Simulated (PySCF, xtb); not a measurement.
B(H)3(OH2) (BH₅O), SMILES B.O (of its parts, which are bonded in the computed structure), neutral, multiplicity 1. Atoms are numbered in the order given.

```xyz
7

B      0.9560    -0.0170     0.0000
H      1.2314     0.5525     1.0188
H      1.1387    -1.2077     0.0000
H      1.2314     0.5525    -1.0188
O     -0.7683     0.1095     0.0000
H     -1.1174    -0.3441     0.7785
H     -1.1174    -0.3441    -0.7785
```

Geometry: B3LYP-D3(BJ)/def2-TZVP.

Level of theory: C-PCM-B3LYP/def2-SVP (PySCF).

The values are the electrostatic part of the solvation free energy, E(continuum) − E(gas) at the gas-phase geometry, in a cavity of scaled van der Waals radii (PySCF's table); cavitation and dispersion terms are not included. In vacuum the orbital gap is 7.61 eV. The dipole moment in vacuum is 4.55 D.

| solvent | ε | ΔG(elec) (kcal/mol) | dipole (D) | gap (eV) |
|---|---|---|---|---|
| water | 78.36 | -12.0 | 5.34 | 8.89 |
| benzene | 2.27 | -6.4 | 4.97 | 8.35 |
| acetonitrile | 35.69 | -11.8 | 5.32 | 8.87 |

For comparison, GFN2-xTB/ALPB(water) (xtb, at the GFN2-xTB geometry, all terms of that model) gives -16.0 kcal/mol.
